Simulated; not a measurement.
Input (CCSD(T)/aug-cc-pVDZ):

Input:
```yaml
crystal:
  periodic: [false, false, false]
  atoms:
    - {symbol: C, position_ang: [-2.69711375, -0.62612017, -0.37258293]}
    - {symbol: C, position_ang: [-1.49180628, 0.04625767, 0.27804976]}
    - {symbol: C, position_ang: [-0.20455478, -0.15681830, -0.51215750]}
    - {symbol: C, position_ang: [1.04059849, 0.43026325, 0.17351789]}
    - {symbol: C, position_ang: [2.29424883, 0.41122585, -0.70711859]}
    - {symbol: O, position_ang: [1.26304928, -0.09504818, 1.41588317]}
    - {symbol: H, position_ang: [-2.54706151, -1.70531446, -0.45393630]}
    - {symbol: H, position_ang: [-3.60584372, -0.46025681, 0.20855354]}
    - {symbol: H, position_ang: [-2.87124053, -0.24043700, -1.38021641]}
    - {symbol: H, position_ang: [-1.34903774, -0.34055152, 1.28920875]}
    - {symbol: H, position_ang: [-1.68329691, 1.11969702, 0.38282622]}
    - {symbol: H, position_ang: [-0.29723841, 0.29200769, -1.50588836]}
    - {symbol: H, position_ang: [-0.02567887, -1.22578383, -0.66834118]}
    - {symbol: H, position_ang: [0.81297637, 1.49348935, 0.41594086]}
    - {symbol: H, position_ang: [3.13738382, 0.84937537, -0.17419705]}
    - {symbol: H, position_ang: [2.12911395, 0.96734942, -1.63115173]}
    - {symbol: H, position_ang: [2.54729416, -0.61803949, -0.96811555]}
basis:
  gaussian:
    orbitals: aug-cc-pVDZ
magnetization: {spin_polarized: true, initial_magnetization: 1}
correlation: {method: ccsd_t, electrons: outside_noble_gas}
output: {forces: true}
```

Output:

```
Functional definition: HF
integrals: 2.72 GiB planned
2332 factors; integrals over basis functions are off by at most 8.4e-4 eV
1.15 GiB of device memory are held for the factors and their scratch space
mean field: 1.56 GiB planned
mean field evaluation 1: about -7355.7530 eV, gradient 3.3e1 eV
mean field evaluation 2: about -7355.7536 eV, gradient 3.3e1 eV
mean field evaluation 4: about -7362.9377 eV, gradient 5.0e0 eV
mean field evaluation 8: about -7363.4654 eV, gradient 1.5e-1 eV
mean field evaluation 16: about -7355.7452 eV, gradient 3.3e1 eV
mean field evaluation 32: about -7363.4662 eV, gradient 1.2e-2 eV
mean field evaluation 64: about -7363.4646 eV, gradient 4.6e-1 eV
mean field -7363.46639401 eV, -270.6023988431 hartree, gradient 2.7e-6 eV, S^2 0.760213; 6 other end points of the search recorded, 0 dependent functions left out
determinant -7363.46639401 eV, -270.6023988431 hartree, with singles and doubles -7390.21911430 eV, -271.5855431800 hartree
determinant -7363.31230412 eV, -270.5967361442 hartree, with singles and doubles -7390.03735882 eV, -271.5788637894 hartree
determinant -7363.46639401 eV, -270.6023988431 hartree, with singles and doubles -7390.17938839 eV, -271.5840832797 hartree
determinant -7363.31230412 eV, -270.5967361442 hartree, with singles and doubles -7389.99871145 eV, -271.5774435248 hartree
6 core orbitals not correlated
reference -7363.46639401 eV, -270.6023988431 hartree; 19, 18 occupied and 212, 213 virtual orbitals, 2332 factors
densities: 26.07 GiB planned
second order -24.46474528 eV of doubles, -0.00000000 eV of singles
coupled cluster: 18.01 GiB planned
cycle   1  -26.71299648 eV  change   -2.1e-6 eV  update   4.2e-6
cycle   2  -26.71299830 eV  change   -1.8e-6 eV  update   3.2e-6
cycle   3  -26.71300175 eV  change   -3.4e-6 eV  update   2.5e-6
cycle   4  -26.71300206 eV  change   -3.1e-7 eV  update   9.2e-7
cycle   5  -26.71300195 eV  change    1.1e-7 eV  update   6.7e-7
cycle   6  -26.71300183 eV  change    1.2e-7 eV  update   5.6e-7
cycle   7  -26.71300175 eV  change    7.4e-8 eV  update   5.2e-7
coupled cluster: 25.69 GiB planned
cycle   1  -26.71301056 eV  update   5.9e-7
cycle   2  -26.71301264 eV  change   -2.1e-6 eV  update   4.9e-7
cycle   3  -26.71301318 eV  change   -5.4e-7 eV  update   4.7e-7
cycle   4  -26.71301335 eV  change   -1.7e-7 eV  update   4.6e-7
cycle   5  -26.71301323 eV  change    1.2e-7 eV  update   4.3e-7
cycle   6  -26.71301320 eV  change    2.6e-8 eV  update   3.7e-7
cycle   7  -26.71301334 eV  change   -1.4e-7 eV  update   2.8e-7
cycle   8  -26.71301318 eV  change    1.6e-7 eV  update   1.6e-7
cycle   9  -26.71301305 eV  change    1.3e-7 eV  update   7.7e-8
perturbative correction -0.87130300 eV, -0.0320197946 hartree
the calculation of the forces begins
densities: 43.53 GiB planned
0.92 GiB of device memory are held for the factors and their scratch space
Total energy: -7391.05071006 eV, -271.6161037607 hartree
Atom 0 at    -2.697114    -0.626120    -0.372583 Å, force     0.070463     0.020564     0.003750 eV/Å
Atom 1 at    -1.491806     0.046258     0.278050 Å, force     0.025935     0.001260    -0.010331 eV/Å
Atom 2 at    -0.204555    -0.156818    -0.512158 Å, force     0.090481     0.019622     0.096603 eV/Å
Atom 3 at     1.040598     0.430263     0.173518 Å, force    -0.167252     0.272713    -0.567005 eV/Å
Atom 4 at     2.294249     0.411226    -0.707119 Å, force    -0.122817    -0.051177     0.088951 eV/Å
Atom 5 at     1.263049    -0.095048     1.415883 Å, force     0.152589    -0.390202     0.816180 eV/Å
Atom 6 at    -2.547062    -1.705314    -0.453936 Å, force     0.080248    -0.477500    -0.025301 eV/Å
Atom 7 at    -3.605844    -0.460257     0.208554 Å, force    -0.395757     0.078832     0.263752 eV/Å
Atom 8 at    -2.871241    -0.240437    -1.380216 Å, force    -0.067116     0.183993    -0.443518 eV/Å
Atom 9 at    -1.349038    -0.340552     1.289209 Å, force     0.057661    -0.187706     0.445492 eV/Å
Atom 10 at    -1.683297     1.119697     0.382826 Å, force    -0.075070     0.466551     0.029426 eV/Å
Atom 11 at    -0.297238     0.292008    -1.505888 Å, force    -0.037900     0.212932    -0.445764 eV/Å
Atom 12 at    -0.025679    -1.225784    -0.668341 Å, force     0.075371    -0.490905    -0.067868 eV/Å
Atom 13 at     0.812976     1.493489     0.415941 Å, force    -0.070859     0.352928     0.095344 eV/Å
Atom 14 at     3.137384     0.849375    -0.174197 Å, force     0.365306     0.204482     0.249853 eV/Å
Atom 15 at     2.129114     0.967349    -1.631152 Å, force    -0.094195     0.254764    -0.411830 eV/Å
Atom 16 at     2.547294    -0.618039    -0.968116 Å, force     0.112911    -0.471151    -0.117735 eV/Å
Dipole moment:    -0.087508     0.163535    -0.351848 e Å
```
